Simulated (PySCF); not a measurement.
Computed with PBE-D3(BJ)/def2-TZVP // B3LYP-D3(BJ)/def2-SVP run with PySCF 2.14.0. All species are isolated molecules in the gas phase. One relaxed conformer stands for a flexible species; it need not be the lowest. Excitations are Tamm–Dancoff values on a coarser integration grid. The basis has no diffuse functions, so Rydberg states are missing or too high.

Reference species (SMILES): `c1nccc(c1)-c1ncccc1` (N–C–C–C torsion 1°) (neutral, multiplicity 1).

```json
{
  "HOMO": "-5.81 eV",
  "S1 excitation (TDA)": "3.31 eV",
  "HOMO–LUMO gap": "3.17 eV"
}
```

After one change: the HOMO goes up by 0.12 eV; the S1 excitation (TDA) goes up by 1.19 eV; the HOMO–LUMO gap goes up by 0.70 eV.

Task: What was changed between the two runs? The new species is one of these.
(A) `c1ccc(-c2ccccc2)cc1` (C–C–C–C torsion 37°)
(B) `c1ccc(-c2cncnc2)cc1` (C–C–C–C torsion 37°)
(C) `c1ccc(-c2ncccn2)cc1` (C–C–C–N torsion 180°)
(D) `c1cncc(-c2cccnc2)c1` (C–C–C–C torsion 37°)

Result: A, `c1ccc(-c2ccccc2)cc1` (C–C–C–C torsion 37°)
